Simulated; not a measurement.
Nudged elastic band run: AlClH4OSi

The input (input.yaml):

```yaml
crystal:
  periodic: [false, false, false]
  atoms:
    - { symbol: Al, position_ang: [0.145644, 0.095478, 0.487103] }
    - { symbol: H, position_ang: [-0.183835, 0.711603, 1.884497] }
    - { symbol: O, position_ang: [1.57151, -0.732511, 0.19249] }
    - { symbol: Si, position_ang: [2.872343, -1.574438, -0.31715] }
    - { symbol: H, position_ang: [2.452016, -2.862251, -0.900731] }
    - { symbol: H, position_ang: [3.608132, -0.804318, -1.338622] }
    - { symbol: H, position_ang: [3.775646, -1.839612, 0.817966] }
    - { symbol: Cl, position_ang: [-1.234955, 0.304548, -1.085555] }
basis:
  gaussian: { orbitals: "6-31G*" }
hamiltonian:
  xc: hf
neb:
  order_check: false
  images: 5
  f_tol: 0.05
  max_iterations: 60
  final_atoms:
    - { symbol: Al, position_ang: [-0.59841534, 0.4544519, 0.31677226] }
    - { symbol: H, position_ang: [1.56887051, -0.36172219, 1.67348164] }
    - { symbol: O, position_ang: [1.35371293, -0.48503172, 0.75545781] }
    - { symbol: Si, position_ang: [2.51241261, -1.34387681, -0.15561346] }
    - { symbol: H, position_ang: [1.91490963, -2.57903828, -0.66065903] }
    - { symbol: H, position_ang: [3.01993807, -0.48635788, -1.22533858] }
    - { symbol: H, position_ang: [3.58472564, -1.65188121, 0.80728128] }
    - { symbol: Cl, position_ang: [-0.34965305, -0.24804481, -1.77138393] }
  initial_path:
    images:
      - { positions_ang: [[0.145644, 0.095478, 0.487103], [-0.183835, 0.711603, 1.884497], [1.57151, -0.732511, 0.19249], [2.872343, -1.574438, -0.31715], [2.452016, -2.862251, -0.900731], [3.608132, -0.804318, -1.338622], [3.775646, -1.839612, 0.817966], [-1.234955, 0.304548, -1.085555]] }
      - { positions_ang: [[0.09405514, 0.05742518, 0.32973812], [0.21725847, 0.43832352, 1.73645257], [1.69151849, -0.49688874, 0.264169], [2.84952578, -1.50232911, -0.25382102], [2.26868254, -2.67457888, -0.86208367], [3.68102407, -0.84388344, -1.25033132], [3.66448895, -1.8969733, 0.88254169], [-1.46005244, 0.21740376, -1.10666738]] }
      - { positions_ang: [[0.04246629, 0.01937236, 0.17237325], [0.61835194, 0.16504405, 1.58840814], [1.81152698, -0.26126647, 0.335848], [2.82670855, -1.43022021, -0.19049203], [2.08534908, -2.48690675, -0.82343633], [3.75391614, -0.88344889, -1.16204064], [3.5533319, -1.95433461, 0.94711739], [-1.68514987, 0.13025953, -1.12777977]] }
      - { positions_ang: [[-0.00912257, -0.01868046, 0.01500837], [1.0194454, -0.10823543, 1.44036371], [1.93153547, -0.02564421, 0.40752701], [2.80389133, -1.35811132, -0.12716305], [1.90201561, -2.29923463, -0.784789], [3.82680822, -0.92301433, -1.07374996], [3.44217485, -2.01169591, 1.01169308], [-1.91024731, 0.04311529, -1.14889215]] }
      - { positions_ang: [[-0.20555349, 0.13903033, 0.11559633], [1.20258711, -0.19273102, 1.51806969], [1.73892795, -0.17877338, 0.52350394], [2.70673175, -1.35336648, -0.13664652], [1.90631362, -2.39250251, -0.74341234], [3.5578515, -0.77746218, -1.1242795], [3.48969178, -1.89175768, 0.94355581], [-1.39004922, -0.05393808, -1.35638941]] }
      - { positions_ang: [[-0.40198441, 0.29674111, 0.21618429], [1.38572881, -0.2772266, 1.59577566], [1.54632044, -0.33190255, 0.63948088], [2.60957218, -1.34862165, -0.14612999], [1.91061163, -2.4857704, -0.70203568], [3.28889479, -0.63191003, -1.17480904], [3.53720871, -1.77181944, 0.87541855], [-0.86985114, -0.15099144, -1.56388667]] }
      - { positions_ang: [[-0.59841534, 0.4544519, 0.31677226], [1.56887051, -0.36172219, 1.67348164], [1.35371293, -0.48503172, 0.75545781], [2.51241261, -1.34387681, -0.15561346], [1.91490963, -2.57903828, -0.66065903], [3.01993807, -0.48635788, -1.22533858], [3.58472564, -1.65188121, 0.80728128], [-0.34965305, -0.24804481, -1.77138393]] }
```

Launched with:

```bash
$ dft run input.yaml --threads 1 --pin off --max-ram 2048MiB --backend cpu --events-out ev --progress --plain --runs-dir out
```

Output, in part (warnings, iteration lines, the closing report on the highest movable image, with atoms numbered from 0):

```
NEB end point (image 0): max|allowed force component| = 1.961e-2 eV/Å (the criterion of neb.relax_end_points is 1.000e-2)
NEB end point (image 6): max|allowed force component| = 5.408e-3 eV/Å (the criterion of neb.relax_end_points is 1.000e-2)
NEB iter   1: max|band force component| = 6.232e0 eV/Å  barrier→ = 5.0805 eV  barrier← = 3.0744 eV  Δτ_max = 0.1959 Å  (237 SCF iters)
NEB iter   2: max|band force component| = 2.620e0 eV/Å  barrier→ = 4.4692 eV  barrier← = 2.4631 eV  Δτ_max = 0.2000 Å  (156 SCF iters)
NEB iter   3: max|band force component| = 1.736e0 eV/Å  barrier→ = 3.8057 eV  barrier← = 1.7997 eV  Δτ_max = 0.2000 Å  (154 SCF iters)
NEB iter   4: max|band force component| = 9.192e-1 eV/Å  barrier→ = 3.3559 eV  barrier← = 1.3498 eV  Δτ_max = 0.1831 Å  (154 SCF iters)
NEB iter   5: max|band force component| = 1.058e0 eV/Å  barrier→ = 2.9930 eV  barrier← = 0.9870 eV  Δτ_max = 0.0891 Å  (157 SCF iters)
NEB iter   6: max|band force component| = 5.131e-1 eV/Å  barrier→ = 3.1660 eV  barrier← = 1.1599 eV  Δτ_max = 0.1830 Å  (152 SCF iters)
NEB iter   7: max|band force component| = 5.240e-1 eV/Å  barrier→ = 3.1812 eV  barrier← = 1.1751 eV  Δτ_max = 0.1781 Å  (151 SCF iters)
NEB iter   8: max|band force component| = 2.358e0 eV/Å  barrier→ = 2.9160 eV  barrier← = 0.9099 eV  CI = image 3  Δτ_max = 0.1986 Å  (150 SCF iters)
NEB iter   9: max|band force component| = 2.594e0 eV/Å  barrier→ = 3.4769 eV  barrier← = 1.4708 eV  CI = image 3  Δτ_max = 0.1980 Å  (147 SCF iters)
NEB iter  10: max|band force component| = 7.756e-1 eV/Å  barrier→ = 4.0339 eV  barrier← = 2.0278 eV  CI = image 3  Δτ_max = 0.0866 Å  (163 SCF iters)
NEB iter  11: max|band force component| = 2.828e-1 eV/Å  barrier→ = 4.0269 eV  barrier← = 2.0209 eV  CI = image 3  Δτ_max = 0.0892 Å  (162 SCF iters)
NEB iter  12: max|band force component| = 1.854e-1 eV/Å  barrier→ = 4.0203 eV  barrier← = 2.0142 eV  CI = image 3  Δτ_max = 0.0985 Å  (155 SCF iters)
NEB iter  13: max|band force component| = 1.850e-1 eV/Å  barrier→ = 4.0130 eV  barrier← = 2.0069 eV  CI = image 3  Δτ_max = 0.0995 Å  (157 SCF iters)
NEB iter  14: max|band force component| = 1.450e-1 eV/Å  barrier→ = 4.0095 eV  barrier← = 2.0034 eV  CI = image 3  Δτ_max = 0.0680 Å  (152 SCF iters)
NEB iter  15: max|band force component| = 1.365e-1 eV/Å  barrier→ = 4.0076 eV  barrier← = 2.0015 eV  CI = image 3  Δτ_max = 0.0204 Å  (161 SCF iters)
NEB iter  16: max|band force component| = 8.237e-2 eV/Å  barrier→ = 4.0066 eV  barrier← = 2.0005 eV  CI = image 3  Δτ_max = 0.1018 Å  (134 SCF iters)
NEB iter  17: max|band force component| = 1.352e-1 eV/Å  barrier→ = 4.0061 eV  barrier← = 2.0000 eV  CI = image 3  Δτ_max = 0.0367 Å  (141 SCF iters)
NEB iter  18: max|band force component| = 7.888e-2 eV/Å  barrier→ = 4.0059 eV  barrier← = 1.9998 eV  CI = image 3  Δτ_max = 0.0498 Å  (142 SCF iters)
NEB iter  19: max|band force component| = 1.785e-1 eV/Å  barrier→ = 4.0058 eV  barrier← = 1.9997 eV  CI = image 3  Δτ_max = 0.0250 Å  (134 SCF iters)
NEB iter  20: max|band force component| = 7.498e-2 eV/Å  barrier→ = 4.0057 eV  barrier← = 1.9997 eV  CI = image 3  Δτ_max = 0.0235 Å  (134 SCF iters)
NEB iter  21: max|band force component| = 7.127e-2 eV/Å  barrier→ = 4.0057 eV  barrier← = 1.9996 eV  CI = image 3  Δτ_max = 0.0236 Å  (126 SCF iters)
NEB iter  22: max|band force component| = 5.273e-2 eV/Å  barrier→ = 4.0057 eV  barrier← = 1.9996 eV  CI = image 3  Δτ_max = 0.0499 Å  (126 SCF iters)
NEB iter  23: max|band force component| = 1.382e-1 eV/Å  barrier→ = 4.0056 eV  barrier← = 1.9996 eV  CI = image 3  Δτ_max = 0.0250 Å  (133 SCF iters)
NEB iter  24: max|band force component| = 6.804e-2 eV/Å  barrier→ = 4.0056 eV  barrier← = 1.9995 eV  CI = image 3  Δτ_max = 0.0101 Å  (130 SCF iters)
NEB iter  25: max|band force component| = 2.611e-2 eV/Å  barrier→ = 4.0056 eV  barrier← = 1.9995 eV  CI = image 3  Δτ_max = 0.0078 Å  (123 SCF iters)
NEB iter  26: max|band force component| = 3.458e-2 eV/Å  barrier→ = 4.0055 eV  barrier← = 1.9995 eV  CI = image 3  Δτ_max = 0.0000 Å  (197 SCF iters)
Total energy: -29048.59870658 eV, -1067.5163126193 hartree
Atom 0 at    -0.172862     0.322166     0.421822 Å, force    -0.001132    -0.001656     0.001955 eV/Å
Atom 1 at     1.192996     0.127496     1.426166 Å, force     0.001215     0.000882    -0.001400 eV/Å
Atom 2 at     1.408991    -0.565123     0.311840 Å, force     0.000641     0.003156    -0.002609 eV/Å
Atom 3 at     2.719289    -1.480154    -0.187530 Å, force    -0.001328    -0.003711     0.002242 eV/Å
Atom 4 at     2.245574    -2.652927    -0.938068 Å, force    -0.000282     0.001058    -0.001940 eV/Å
Atom 5 at     3.603270    -0.665675    -1.035545 Å, force     0.000618    -0.000056     0.001575 eV/Å
Atom 6 at     3.449956    -1.913342     1.013171 Å, force     0.000496     0.000686     0.000131 eV/Å
Atom 7 at    -1.440712     0.126059    -1.271857 Å, force    -0.000229    -0.000359     0.000045 eV/Å
Dipole moment:     0.444577    -0.143659     0.172500 e Å
```

The forces met the threshold. The band force fell under the threshold earlier too, but the program's further tests of the path sent the band on. Neighbouring images differ by up to 2.8 eV, so the band resolves the path poorly. A vibrational analysis at the climbing image gives one clearly imaginary mode, 2026i cm⁻¹, and a faint second one (15i cm⁻¹) that may be numerical noise or a soft torsion: probably a first-order saddle point. The orbitals stay closed-shell, which can raise the energy where a bond breaks towards radicals; this wasn't checked here.

Final band (atoms are numbered from 1 in the order of the input):

```
image  path coordinate (Å)  energy (eV)  Al1–H2 (Å)  H2–O3 (Å)
    0                 0.00         0.00        1.56       2.83
    1                 0.77         0.04        1.56       2.74
    2                 1.53         1.23        1.55       2.14
    3                 2.30         4.01        1.71       1.33
    4                 3.05         2.22        2.40       0.95
    5                 3.80         2.05        2.67       0.95
    6                 4.55         2.01        2.68       0.95
```

Time of the run: 2.8 min on 1 thread of Arm Neoverse V2, with other jobs on the host, peak memory 0.15 GiB.
